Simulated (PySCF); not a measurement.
**Computed spin Hamiltonian**

C₆H₈FN (charge -1 and doublet state).
Cartesian coordinates in Å at the GFN2-xTB level; atoms count from 1:
```xyz
16
C6H8FN angstrom
C     -2.5537   -0.0390   -1.0094
C     -1.4824    0.3490   -0.2482
C     -0.5360   -0.4890    0.3905
N     -0.4288   -1.8036    0.3364
C      0.5469    0.2087    1.1968
C      1.4848    0.7639    0.1822
C      2.6362    0.1718   -0.1545
F      3.4033    0.6264   -1.2088
H     -3.2457    0.6812   -1.4195
H     -2.7539   -1.0746   -1.2342
H     -1.3628    1.4183   -0.0816
H     -1.1116   -2.1948   -0.3156
H      0.1298    1.0064    1.8235
H      1.0501   -0.5274    1.8248
H      1.1527    1.6206   -0.3872
H      3.0635   -0.7089    0.2934
```

The hyperfine couplings belong to this conformer and change with its torsions.

The species is `C(=C\F)/C[C](C=C)[NH-]` [radical] (charge -1).

Computed with UKS B3LYP, pcH-1 on C F H N, non-relativistic, mean-field spin-orbit, GIAO in PySCF. Whether the extra electron is bound in the gas phase wasn't checked; a finite basis holds it in any case. The geometry wasn't refined by DFT: couplings that depend on bond lengths, twists or pyramidal angles can differ widely from those at the functional's own minimum, by a factor of two or more for some ions and for spin on atoms past the first row. The SCF solution wasn't tested for stability.

| Item | Value |
| --- | --- |
| g1, g2, g3 | 2.00235, 2.00335, 2.00353 |
| g_iso | 2.00308 |
| Form of g | rhombic: the two nearest values differ by 15 % of g3 − g1 |
| ⟨S²⟩ | 0.7591 (exact 0.7500) |
| α and β electrons | 31, 30 |
| HOMO–LUMO gap, α and β orbitals | 2.46, 4.81 eV |

Isotropic coupling and dipolar principal values T1 to T3, in MHz; ρ(0) is the spin density at the nucleus:

| atom | isotope | a_iso | T1 | T2 | T3 | Mulliken spin population | ρ(0) (bohr⁻³) |
| --- | --- | --- | --- | --- | --- | --- | --- |
| C1 | 13C | 32.8 | -35.4 | -34.4 | 69.7 | 0.50 | 0.0292 |
| C2 | 13C | -11.9 | -8.3 | -5.2 | 13.5 | 0.04 | -0.0106 |
| C3 | 13C | 2.1 | -14.4 | -11.1 | 25.5 | 0.13 | 0.0019 |
| N4 | 14N | 11.4 | -14.1 | -14.0 | 28.1 | 0.30 | 0.0353 |
| C5 | 13C | -7.4 | -0.7 | 0.1 | 0.7 | -0.02 | -0.0066 |
| C6 | 13C | 21.4 | -3.6 | -1.2 | 4.8 | 0.02 | 0.0191 |
| C7 | 13C | 14.5 | -7.7 | -7.2 | 14.9 | 0.09 | 0.0129 |
| F8 | 19F | 23.1 | -20.3 | -16.6 | 36.9 | 0.00 | 0.0055 |
| H9 | 1H | -28.8 | -18.3 | 1.3 | 17.0 | -0.02 | -0.0064 |
| H10 | 1H | -28.2 | -15.7 | 0.6 | 15.0 | -0.02 | -0.0063 |
| H11 | 1H | -6.0 | -4.0 | -2.3 | 6.3 | -0.01 | -0.0013 |
| H12 | 1H | -16.4 | -13.9 | -4.1 | 18.0 | -0.01 | -0.0037 |
| H13 | 1H | 16.6 | -2.2 | -1.5 | 3.6 | 0.00 | 0.0037 |
| H14 | 1H | 2.1 | -1.7 | -1.6 | 3.2 | 0.00 | 0.0005 |
| H15 | 1H | 0.3 | -2.8 | 0.7 | 2.1 | 0.00 | 0.0001 |
| H16 | 1H | -6.8 | -3.7 | 0.8 | 2.9 | -0.01 | -0.0015 |

Largest spin populations (Mulliken): C1 (+0.50), N4 (+0.30), C3 (+0.13) and C7 (+0.09).

The SMILES `C=C[C]([NH-])C/C=C/F` draws the unpaired electron on C3, whose computed spin population is only +0.13.

Axes: g3 points within 4° of the C2–C3 bond.

Under fast tumbling the dipolar parts average out, and these isotropic splittings remain (the largest six): 1 × 1H (H9, I = 1/2, 2 lines) with 1.03 mT, 1 × 1H (H10, I = 1/2, 2 lines) with 1.01 mT, 1 × 19F (F8, I = 1/2, 2 lines) with 0.83 mT, 1 × 1H (H12, I = 1/2, 2 lines) with 0.59 mT, 1 × 14N (N4, I = 1, 3 lines) with 0.41 mT and 2 × 1H (H13/H14, I = 1/2, 3 lines) with 0.33 mT.

Means are taken over nuclei equivalent by connectivity, which assumes that they swap fast. The 1H value of +9.3 MHz is a mean of couplings from 2.1 to 16.6 MHz in this one geometry, not an average over conformers.

The 13C coupling of C1 (32.8 MHz) shows only in satellite lines or after enrichment, since that isotope makes up about 1.07 % of natural carbon.

Examples of negative spin density at the nucleus (bohr⁻³): C2 (-0.0106), C5 (-0.0066) and H9 (-0.0064).

On one thread of an Arm Neoverse V1, no GPU, shared host with 32 logical CPUs at a one-minute load of 21, this took 76 s (grids of density and orbitals included) and 0.97 GiB of memory at its peak.
